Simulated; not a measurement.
Molecular dynamics of C4H8OSi

Input file:

```yaml
crystal:
  periodic: [false, false, false]
  atoms:
    - { symbol: O, position_ang: [-2.23925, -1.696668, 1.143598] }
    - { symbol: Si, position_ang: [-1.581261, -1.129678, -0.33226] }
    - { symbol: C, position_ang: [-0.028425, -0.143979, -0.068741] }
    - { symbol: C, position_ang: [0.893772, -0.06862, 0.908204] }
    - { symbol: C, position_ang: [1.745752, 1.001233, 0.228973] }
    - { symbol: C, position_ang: [0.677885, 0.931654, -0.922867] }
    - { symbol: H, position_ang: [-2.426346, -0.844551, 1.665782] }
    - { symbol: H, position_ang: [-1.303341, -2.315846, -1.109181] }
    - { symbol: H, position_ang: [-2.513673, -0.2932, -1.065304] }
    - { symbol: H, position_ang: [1.018597, -0.580476, 1.869283] }
    - { symbol: H, position_ang: [1.80218, 1.972056, 0.746616] }
    - { symbol: H, position_ang: [2.761166, 0.690931, -0.064471] }
    - { symbol: H, position_ang: [0.109236, 1.862027, -1.078903] }
    - { symbol: H, position_ang: [1.070709, 0.586017, -1.89203] }
basis:
  gaussian: { orbitals: STO-3G }
hamiltonian:
  xc: pbe0
  dispersion: d4
md:
  timestep: 1.0
  n_steps: 250
  ensemble: nve
  temperature: 300.0
  initial_velocities: maxwell_boltzmann
  seed: 200673
scf:
  lower_state_search: "off"
```

Command:

```bash
$ dft run input.yaml --threads 1 --pin off --max-ram 2048MiB --backend cpu --events-out ev --progress --plain --runs-dir out
```

It starts from a relaxed structure.

Output, in part (step lines, the closing report, with atoms numbered from 0):

```
md step     0: t =     0.00 fs  T =   300.0 K  F+E_penalty+E_count = -14021.47536728 eV  E_kin = 0.465336 eV  conserved = -14021.01003128 eV  (14 SCF iters)
[... lines left out ...]
Total energy: -14021.21239847 eV, -515.2700517247 hartree
Atom 0 at    -2.785394    -0.946787     0.713129 Å, force     1.275986    -1.745968     0.128718 eV/Å
Atom 1 at    -1.323410    -1.494351    -0.099488 Å, force    -0.386493     1.045448     0.523445 eV/Å
Atom 2 at     0.124886    -0.283717     0.014788 Å, force    -3.206234    -1.197630    -0.179881 eV/Å
Atom 3 at     1.412785    -0.411874     0.250741 Å, force     1.016533     1.501101     0.060616 eV/Å
Atom 4 at     1.693775     1.082771     0.105120 Å, force     0.816602     0.048285    -1.880451 eV/Å
Atom 5 at     0.182120     1.219588    -0.206891 Å, force    -0.507184    -0.137503    -0.748433 eV/Å
Atom 6 at    -2.911352    -0.019056     0.382489 Å, force    -0.067321     1.257383    -0.584534 eV/Å
Atom 7 at    -0.896396    -2.709681     0.551266 Å, force    -0.223021    -0.140621    -0.125955 eV/Å
Atom 8 at    -1.617617    -1.678089    -1.511053 Å, force     0.067960    -0.178138     0.053333 eV/Å
Atom 9 at     2.077539    -1.224085     0.386219 Å, force     0.947034    -1.315717     0.428746 eV/Å
Atom 10 at     2.001914     1.640143     0.966192 Å, force     0.568384     0.439076     1.169122 eV/Å
Atom 11 at     2.349712     1.351363    -0.765492 Å, force    -0.370053    -0.118621     0.706603 eV/Å
Atom 12 at    -0.435041     1.838847     0.439424 Å, force    -0.076776     0.353290     0.542020 eV/Å
Atom 13 at    -0.050571     1.488603    -1.247070 Å, force     0.144582     0.189614    -0.093349 eV/Å
Dipole moment:     0.086306     0.164118    -0.179248 e Å
```

The steps, from the saved trajectory:

```json
{"time (fs)": "0.0", "T (K)": "300", "potential energy less start (eV)": "0.000", "conserved less start (meV/atom)": "0.00"}
{"time (fs)": "8.0", "T (K)": "116", "potential energy less start (eV)": "0.296", "conserved less start (meV/atom)": "0.75"}
{"time (fs)": "16.0", "T (K)": "159", "potential energy less start (eV)": "0.231", "conserved less start (meV/atom)": "0.92"}
{"time (fs)": "24.0", "T (K)": "187", "potential energy less start (eV)": "0.179", "conserved less start (meV/atom)": "0.35"}
{"time (fs)": "32.0", "T (K)": "120", "potential energy less start (eV)": "0.290", "conserved less start (meV/atom)": "0.70"}
{"time (fs)": "40.0", "T (K)": "160", "potential energy less start (eV)": "0.231", "conserved less start (meV/atom)": "1.01"}
{"time (fs)": "48.0", "T (K)": "141", "potential energy less start (eV)": "0.255", "conserved less start (meV/atom)": "0.64"}
{"time (fs)": "56.0", "T (K)": "209", "potential energy less start (eV)": "0.143", "conserved less start (meV/atom)": "0.15"}
{"time (fs)": "64.0", "T (K)": "192", "potential energy less start (eV)": "0.178", "conserved less start (meV/atom)": "0.69"}
{"time (fs)": "72.0", "T (K)": "115", "potential energy less start (eV)": "0.298", "conserved less start (meV/atom)": "0.79"}
{"time (fs)": "80.0", "T (K)": "246", "potential energy less start (eV)": "0.087", "conserved less start (meV/atom)": "0.19"}
{"time (fs)": "88.0", "T (K)": "127", "potential energy less start (eV)": "0.278", "conserved less start (meV/atom)": "0.70"}
{"time (fs)": "96.0", "T (K)": "121", "potential energy less start (eV)": "0.293", "conserved less start (meV/atom)": "1.12"}
{"time (fs)": "104.0", "T (K)": "188", "potential energy less start (eV)": "0.182", "conserved less start (meV/atom)": "0.55"}
{"time (fs)": "112.0", "T (K)": "147", "potential energy less start (eV)": "0.242", "conserved less start (meV/atom)": "0.32"}
{"time (fs)": "120.0", "T (K)": "203", "potential energy less start (eV)": "0.161", "conserved less start (meV/atom)": "0.73"}
{"time (fs)": "128.0", "T (K)": "140", "potential energy less start (eV)": "0.258", "conserved less start (meV/atom)": "0.68"}
{"time (fs)": "136.0", "T (K)": "201", "potential energy less start (eV)": "0.157", "conserved less start (meV/atom)": "0.25"}
{"time (fs)": "144.0", "T (K)": "195", "potential energy less start (eV)": "0.173", "conserved less start (meV/atom)": "0.68"}
{"time (fs)": "152.0", "T (K)": "100", "potential energy less start (eV)": "0.325", "conserved less start (meV/atom)": "1.04"}
{"time (fs)": "160.0", "T (K)": "213", "potential energy less start (eV)": "0.143", "conserved less start (meV/atom)": "0.53"}
{"time (fs)": "168.0", "T (K)": "145", "potential energy less start (eV)": "0.248", "conserved less start (meV/atom)": "0.53"}
{"time (fs)": "176.0", "T (K)": "139", "potential energy less start (eV)": "0.262", "conserved less start (meV/atom)": "0.90"}
{"time (fs)": "184.0", "T (K)": "200", "potential energy less start (eV)": "0.163", "conserved less start (meV/atom)": "0.53"}
{"time (fs)": "192.0", "T (K)": "164", "potential energy less start (eV)": "0.215", "conserved less start (meV/atom)": "0.31"}
{"time (fs)": "200.0", "T (K)": "219", "potential energy less start (eV)": "0.134", "conserved less start (meV/atom)": "0.62"}
{"time (fs)": "208.0", "T (K)": "150", "potential energy less start (eV)": "0.245", "conserved less start (meV/atom)": "0.85"}
{"time (fs)": "216.0", "T (K)": "168", "potential energy less start (eV)": "0.213", "conserved less start (meV/atom)": "0.59"}
{"time (fs)": "224.0", "T (K)": "190", "potential energy less start (eV)": "0.178", "conserved less start (meV/atom)": "0.56"}
{"time (fs)": "232.0", "T (K)": "114", "potential energy less start (eV)": "0.301", "conserved less start (meV/atom)": "0.93"}
{"time (fs)": "240.0", "T (K)": "196", "potential energy less start (eV)": "0.168", "conserved less start (meV/atom)": "0.45"}
{"time (fs)": "248.0", "T (K)": "171", "potential energy less start (eV)": "0.206", "conserved less start (meV/atom)": "0.37"}
```

The run went to its last step. The conserved energy stayed within 1.1 meV per atom of its start (net change 0.84 meV per atom), so the integration is sound. The temperature averaged 0.56 of the 300 K drawn at the start: a run that starts near a minimum puts about half its kinetic energy into the potential. A run of 0.25 ps of so small a system gives no equilibrium averages. Limits of this set-up: minimal basis.

The same pairs are bonded in the first frame and the last. Pairs count as bonded within 1.25 times the sum of covalent radii (0.12 Å more for H–H).

Last frame:

```xyz
14
Properties=species:S:1:pos:R:3
O -2.785 -0.947 0.713
Si -1.323 -1.494 -0.100
C 0.125 -0.284 0.015
C 1.413 -0.412 0.251
C 1.694 1.083 0.105
C 0.182 1.220 -0.207
H -2.911 -0.019 0.383
H -0.896 -2.710 0.551
H -1.618 -1.678 -1.511
H 2.078 -1.224 0.386
H 2.002 1.640 0.966
H 2.350 1.351 -0.765
H -0.435 1.839 0.439
H -0.051 1.489 -1.247
```

The run took 10 min on 1 thread of Arm Neoverse V1, with other jobs on the host, peak memory 0.21 GiB.
